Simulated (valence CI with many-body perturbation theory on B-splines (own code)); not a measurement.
**Mc CXI: electric-dipole lines**

Calculated by configuration interaction combined with many-body perturbation theory (CI+MBPT): three valence electrons over a frozen Dirac-Fock core [He], a basis of 11 s, 11 p, 10 d, 8 f, 5 g, 2 h functions for each j, with the one-electron correlation potential Σ1 (screened to all orders), the two-electron term Σ2, the three-electron term Σ3, Breit, model QED; selected single and double excitations, second order for the rest, scaled by the run's own slope (own B-spline code, finite nucleus).

No measured spectrum was set against this ion. As an estimate, large intervals hold to a few tenths of a per cent, small ones and those within an open d or f shell to about a per cent. The start configuration was taken from a lighter ion of the sequence.

Lines 151 to 200 of 600 in falling wavelength, among levels below 53144 eV, chosen from the strongest by gf and those to the six lowest levels. Wavelengths and rates use the calculated energies. Electric multipoles are in the length gauge with retardation, E1 and E2 with the static RPA response of the core. Weak lines are less certain than strong ones. Lines between different terms over intervals too small for the method are left out, as are lines whose strength nearly cancels. The highest levels of a list are the least certain.

Levels are named by their leading jj configuration (3d3/2^4 stands for four electrons in 3d with j = 3/2), which in mixed levels can hold well under half, so a name can repeat and another be missing. Letters in brackets count levels of one name in rising energy.

```csv
λ vac (nm),Upper,Lower,A (s⁻¹),S (a.u.)
0.5395,(2s^2 6d5/2) J=5/2,(2s^2 5p3/2) J=3/2,5.91e+13,2.75e-02
0.4862,(2s 2p1/2 6p1/2) J=3/2,(2s 2p1/2 5s) J=1/2 [b],2.37e+13,5.37e-03
0.4849,(2p1/2^2 6p1/2) J=1/2,(2p1/2^2 5s) J=1/2,4.01e+13,4.51e-03
0.4846,(2s 2p1/2 6p1/2) J=1/2 [a],(2s 2p1/2 5s) J=1/2 [a],5.26e+13,5.91e-03
0.4845,(2s 2p1/2 6p1/2) J=3/2,(2s 2p1/2 5s) J=3/2,2.99e+13,6.72e-03
0.4838,(2s^2 6p1/2) J=1/2,(2s^2 5s) J=1/2,5.33e+13,5.96e-03
0.4832,(2s 2p1/2 6p1/2) J=1/2 [b],(2s 2p1/2 5s) J=3/2,4.65e+13,5.18e-03
0.3877,(2s 2p1/2 5p1/2) J=3/2,(2s 2p1/2 4d3/2) J=3/2 [b],2.76e+13,3.17e-03
0.3870,(2p1/2^2 5p1/2) J=1/2,(2p1/2^2 4d3/2) J=3/2,1.24e+14,7.11e-03
0.3868,(2s 2p1/2 5p1/2) J=1/2 [a],(2s 2p1/2 4d3/2) J=3/2 [a],1.23e+14,7.02e-03
0.3867,(2s 2p1/2 5p1/2) J=3/2,(2s 2p1/2 4d3/2) J=5/2,9.34e+13,1.07e-02
0.3865,(2s^2 5p1/2) J=1/2,(2s^2 4d3/2) J=3/2,1.25e+14,7.10e-03
0.3864,(2s 2p1/2 5p1/2) J=1/2 [b],(2s 2p1/2 4d3/2) J=1/2,5.34e+13,3.04e-03
0.3860,(2s 2p1/2 5p1/2) J=1/2 [b],(2s 2p1/2 4d3/2) J=3/2 [b],6.94e+13,3.94e-03
0.3857,(2s 2p1/2 5s) J=3/2,(2s 2p1/2 4p3/2) J=3/2 [b],4.90e+13,5.55e-03
0.3856,(2p1/2^2 5s) J=1/2,(2p1/2^2 4p3/2) J=3/2,2.19e+14,1.24e-02
0.3855,(2s 2p1/2 5s) J=3/2,(2s 2p1/2 4p3/2) J=5/2,1.66e+14,1.88e-02
0.3853,(2s 2p1/2 5s) J=1/2 [a],(2s 2p1/2 4p3/2) J=3/2 [a],2.20e+14,1.24e-02
0.3850,(2s^2 5s) J=1/2,(2s^2 4p3/2) J=3/2,2.22e+14,1.25e-02
0.3847,(2s 2p1/2 5s) J=1/2 [b],(2s 2p1/2 4p3/2) J=1/2,9.66e+13,5.43e-03
0.3846,(2s 2p1/2 5s) J=1/2 [b],(2s 2p1/2 4p3/2) J=3/2 [b],1.24e+14,6.94e-03
0.3368,(2s 2p1/2 5p3/2) J=3/2 [b],(2s 2p1/2 4d5/2) J=5/2 [b],3.92e+13,2.96e-03
0.3367,(2s^2 5p3/2) J=3/2,(2s^2 4d5/2) J=5/2,4.70e+13,3.54e-03
0.3366,(2p1/2^2 5p3/2) J=3/2,(2p1/2^2 4d5/2) J=5/2,4.66e+13,3.51e-03
0.3366,(2s 2p1/2 5p3/2) J=3/2 [a],(2s 2p1/2 4d5/2) J=5/2 [a],4.64e+13,3.50e-03
0.3363,(2s 2p1/2 5p3/2) J=5/2,(2s 2p1/2 4d5/2) J=7/2,4.15e+13,4.68e-03
0.3270,(2s 2p1/2 5g7/2) J=7/2 [b],(2s 2p1/2 4f7/2) J=7/2 [b],1.96e+13,2.70e-03
0.3270,(2p1/2^2 5g7/2) J=7/2,(2p1/2^2 4f7/2) J=7/2,2.24e+13,3.10e-03
0.3269,(2s 2p1/2 5g7/2) J=7/2 [a],(2s 2p1/2 4f7/2) J=7/2 [a],2.24e+13,3.09e-03
0.3269,(2s^2 5g7/2) J=7/2,(2s^2 4f7/2) J=7/2,2.24e+13,3.09e-03
0.3268,(2s 2p1/2 5g7/2) J=9/2,(2s 2p1/2 4f7/2) J=9/2,2.13e+13,3.68e-03
0.3232,(2s 2p1/2 5g9/2) J=7/2,(2s 2p1/2 4f7/2) J=5/2,6.04e+14,8.05e-02
0.3231,(2s 2p1/2 5g9/2) J=9/2 [b],(2s 2p1/2 4f7/2) J=7/2 [b],6.11e+14,1.02e-01
0.3231,(2s 2p1/2 5g9/2) J=7/2,(2s 2p1/2 4f7/2) J=7/2 [b],3.99e+13,5.31e-03
0.3231,(2p1/2^2 5g9/2) J=9/2,(2p1/2^2 4f7/2) J=7/2,6.44e+14,1.07e-01
0.3231,(2s 2p1/2 5g9/2) J=9/2 [a],(2s 2p1/2 4f7/2) J=7/2 [a],6.43e+14,1.07e-01
0.3230,(2s^2 5g9/2) J=9/2,(2s^2 4f7/2) J=7/2,6.43e+14,1.07e-01
0.3230,(2s 2p1/2 5g9/2) J=11/2,(2s 2p1/2 4f7/2) J=9/2,6.43e+14,1.28e-01
0.3229,(2s 2p1/2 5g9/2) J=9/2 [b],(2s 2p1/2 4f7/2) J=9/2,3.19e+13,5.31e-03
0.3199,(2s 2p1/2 5f5/2) J=5/2 [a],(2s 2p1/2 4d5/2) J=5/2 [a],2.65e+13,2.57e-03
0.3197,(2s 2p1/2 5f5/2) J=7/2,(2s 2p1/2 4d5/2) J=7/2,2.48e+13,3.20e-03
0.3197,(2s^2 5f5/2) J=5/2,(2s^2 4d5/2) J=5/2,2.67e+13,2.59e-03
0.3151,(2s 2p1/2 3d3/2) J=3/2 [b],(2s 2p1/2 3p1/2) J=1/2 [b],8.08e+13,4.99e-03
0.3148,(2p1/2 2p3/2 3d3/2) J=5/2 [b],(2p1/2 2p3/2 3p1/2) J=3/2 [b],9.25e+13,8.55e-03
0.3146,(2s 2p1/2 5g7/2) J=5/2,(2s 2p1/2 4f5/2) J=3/2,5.73e+14,5.28e-02
0.3144,(2s 2p1/2 5g7/2) J=7/2 [b],(2s 2p1/2 4f5/2) J=5/2 [b],5.91e+14,7.26e-02
0.3144,(2s 2p1/2 5g7/2) J=5/2,(2s 2p1/2 4f5/2) J=5/2 [b],7.05e+13,6.49e-03
0.3144,(2s 2p1/2 3d3/2) J=1/2,(2s 2p1/2 3p1/2) J=1/2 [b],1.10e+14,3.39e-03
0.3144,(2p1/2^2 5g7/2) J=7/2,(2p1/2^2 4f5/2) J=5/2,6.44e+14,7.91e-02
0.3144,(2p1/2 2p3/2 3d3/2) J=3/2 [b],(2p1/2 2p3/2 3p1/2) J=3/2 [b],8.04e+13,4.93e-03
```

The run behind this took 1.8 min of wall time on one thread of AMD EPYC 7R43 (Zen 3). The host was shared, so the time is rough.
